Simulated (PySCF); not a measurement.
Cl (SMILES [Cl-]), charge -1, singlet; WB97X/def2-SVPD, TDA in PySCF.

This input is right and runs as meant.

Input for PySCF:
```python
from pyscf import gto, scf, dft, tdscf

mol = gto.M(
    atom='''
Cl    0.000000    0.000000    0.000000
''',
    basis='def2-svpd',
    charge=-1,
    spin=0,
    verbose=3,
)

mf = dft.RKS(mol)
mf.xc = 'wb97x'
mf.kernel()
td = mf.TDA()
td.nstates = 5
td.kernel()
td.analyze()
```

It converges to -460.13467 Eh.

Edit:
```diff
 ''',
-    basis='def2-svpd',
+    basis='sto-3g',
     charge=-1,
```

### Question
What does the program do after this edit?

### Answer
STO-3G gives Cl⁻ only 9 orbitals, all doubly occupied, so the SCF converges but TDA has no virtual orbital to excite into. The run stops with an error: `IndexError: index -1 is out of bounds for axis 0 with size 0`.

Edit:
```diff
 mf.kernel()
-td = mf.TDA()
+td = mf.TDDFT_TDA()
 td.nstates = 5
```

### Question
What happens when this is run?

### Answer
The class name is misspelt. The run stops with an error: `AttributeError: 'RKS' object has no attribute 'TDDFT_TDA'`.
